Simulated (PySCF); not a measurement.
Compound: ethyldichloroborane, C2H5BCl2.
Z-matrix (Å and degrees, PBE0-D3(BJ)/def2-TZVP geometry), rows numbered from 1:
```
C 
C   1  1.5211
B   2  1.5564  1  117.63
Cl  3  1.7492  2  122.55  1    -4.32
Cl  3  1.7533  2  119.88  1   176.23
H   1  1.0918  2  111.31  3   -59.58
H   1  1.0917  2  111.30  3    59.89
H   1  1.0917  2  111.15  3  -179.84
H   2  1.0977  1  111.08  3   123.69
H   2  1.0995  1  110.63  3  -121.91
```

Computed with PySCF at wB97X-D/pcSseg-2, non-relativistic, on one gas-phase PBE0-D3(BJ)/def2-TZVP geometry that isn't relaxed in the solvent. The solvent is an IEF-PCM continuum (van der Waals radii × 1.2). Only the electrostatic response of the medium enters.

Gas phase at wB97X-D/pcSseg-2: HOMO -10.80 eV, LUMO 0.65 eV, dipole 1.62 D.

**Question.** What does the continuum do to the energy, the frontier levels and the dipole at wB97X-D/pcSseg-2 in chloroform?

**Answer.** 
```json
{"solvent": "chloroform", "ε": "4.711", "E(solvent) − E(gas) (kJ/mol)": "-5.06", "polarisation term (kJ/mol)": "-5.56", "distortion of the solute (kJ/mol)": "0.50", "HOMO (eV)": "-10.74", "LUMO (eV)": "0.75", "dipole (D)": "1.94"}
```

Polarisation term: ½ Σ q·V over the induced surface charges. Distortion: the rise of the solute's own energy as its density leaves the gas-phase optimum.

**Question.** Which radius a makes the point-dipole formula ΔE = −[(ε − 1)/(2ε + 1)]·μ²/a³ give the value in chloroform, with the gas-phase dipole?

**Answer.** μ = 0.637 au and |ΔE| = 0.00193 Eh give a = 2.23 Å; the farthest nucleus lies 2.98 Å from the centroid of the nuclei, so such a sphere wouldn't even hold the nuclei. The formula assumes a rigid point dipole at the centre of a sphere.

Note: wB97X-D ran without an empirical dispersion term, which enters the total energy and its gradient alone.

Cost: of two timed runs behind this (wB97X-D/pcSseg-2 NMR shielding; inputs of 10 atoms), the shorter took 57 s of wall time and the longer 60 s, on 2 threads of AMD EPYC. The hosts were shared with other jobs, which can slow a run.
